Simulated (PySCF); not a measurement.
Mean harmonic wavenumber (cm⁻¹) of eight silicon and germanium compounds: PBE-D3(BJ) beside PBE0-D3(BJ), computed with PySCF for isolated molecules in the bases named; differences from unrounded values. The eight are the first of their class met in an unordered collection, after screening for sound electronic states; none was chosen by its value. Each level has its own optimised geometry.

| molecule | basis | PBE0-D3(BJ) |
|---|---|---|
| Si(CF3)(OH)3 (CH3F3O3Si), SMILES O[Si](O)(O)C(F)(F)F | def2-SVP | 935 |
| C₂H₅ClF₂Si, SMILES CC(F)(F)[SiH2]Cl | def2-SVP | 1120 |
| CH9NSi4, SMILES [SiH3][Si@H]1[SiH2]C=N[SiH2]1 | def2-SVP | 1009 |
| C2H11FSi3, SMILES C(C[SiH3])[SiH2][SiH2]F | def2-SVP | 1148 |
| C4H10Si2, SMILES C[Si@H]1C=CC[SiH2]1 | def2-SVP | 1288 |
| CH₁₂OSi₄, SMILES O[Si@H](C[SiH3])[SiH2][SiH3] | def2-SVP | 1072 |
| C3H7NOSi, SMILES C#CCN[SiH2]O | def2-SVP | 1281 |
| C3H4F2Si, SMILES C#CC(F)(F)[SiH3] | def2-SVP | 1022 |

Q: Estimate the PBE-D3(BJ) values and say how PBE-D3(BJ) differs from PBE0-D3(BJ) over the set. (Estimate from the structure and the level; the computed values follow.)

A: 
```tsv
molecule	PBE-D3(BJ)	difference
Si(CF3)(OH)3 (CH3F3O3Si), SMILES O[Si](O)(O)C(F)(F)F	896	-39
C₂H₅ClF₂Si, SMILES CC(F)(F)[SiH2]Cl	1079	-41
CH9NSi4, SMILES [SiH3][Si@H]1[SiH2]C=N[SiH2]1	972	-37
C2H11FSi3, SMILES C(C[SiH3])[SiH2][SiH2]F	1111	-37
C4H10Si2, SMILES C[Si@H]1C=CC[SiH2]1	1246	-42
CH₁₂OSi₄, SMILES O[Si@H](C[SiH3])[SiH2][SiH3]	1036	-36
C3H7NOSi, SMILES C#CCN[SiH2]O	1236	-46
C3H4F2Si, SMILES C#CC(F)(F)[SiH3]	980	-42
```
PBE-D3(BJ) lies below PBE0-D3(BJ) in 8 and above it in 0 of the eight; the mean signed difference is -40 and the largest -46 cm⁻¹.
